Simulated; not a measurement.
# Energy profile

The step: C₂H₆BF ([CH3][B]([CH3])[F]) + H₂O → C₂H₇BO ([CH3][B]([CH3])[OH]) + HF; bonds formed: B1–O6, F2–H5; bonds broken: B1–F2, H5–O6 (atoms numbered as in the saddle structure below).

B1  (0.025, 0.032, -0.142)
F2  (-0.875, 0.888, -1.332)
C3  (1.116, 1.026, 0.392)
C4  (-1.003, -0.701, 0.798)
H5  (-0.271, 0.059, -1.802)
O6  (0.504, -0.791, -1.336)
H7  (1.696, 1.483, -0.413)
H8  (1.819, 0.494, 1.042)
H9  (0.670, 1.826, 0.988)
H10  (-1.515, 0.009, 1.452)
H11  (-0.482, -1.409, 1.452)
H12  (-1.774, -1.255, 0.252)
H13  (0.090, -1.660, -1.351)
(Å)

Electronic energies by CCSD(T) at an estimated basis limit (MP2 extrapolated from triple and quadruple zeta, plus CCSD(T) − MP2 in triple zeta), on PBE0-D4/def2-TZVP structures; C₂H₈BFO, singlet; no counterpoise correction. Computed with an electronic-structure code (basis: def2-TZVPP and def2-QZVPP); correlated methods freeze the cores. Extrapolation: Hartree–Fock as exp(−7.88 √X), correlation as X^−2.97.

Question: Give the profile in eV, counted from the separated reactants. (To be estimated.)

Answer: The calculation gives:
```json
{"point": "separated: C₂H₆BF (linked as [CH3][B]([CH3])[F]; B1, F2, C3, C4, H7, H8, H9, H10, H11, H12; singlet) + H₂O (H5, O6, H13; singlet)", "eV": "0.000"}
{"point": "start structure", "eV": "-0.169"}
{"point": "saddle", "eV": "0.739"}
{"point": "end structure", "eV": "-0.270"}
{"point": "separated: C₂H₇BO (linked as [CH3][B]([CH3])[OH]; B1, C3, C4, O6, H7, H8, H9, H10, H11, H12, H13; singlet) + HF (F2, H5; singlet)", "eV": "0.107"}
```

T1 diagnostic: at most 0.012.

The step is the kind of ligand exchange by which a precursor binds to a hydroxyl group, or is hydrolysed, in atomic layer deposition of oxides.

For scale, one of the runs: CCSD(T)/def2-TZVPP, 267 basis functions, launched by `dft run in.yaml --threads 8 --pin off --events-out ev --progress --plain --max-ram 19148MiB`. The run took 61 s on 8 CPU threads of a Oxide Virtual Turin-like (shared host), with 7.4 GiB of host memory at its peak.
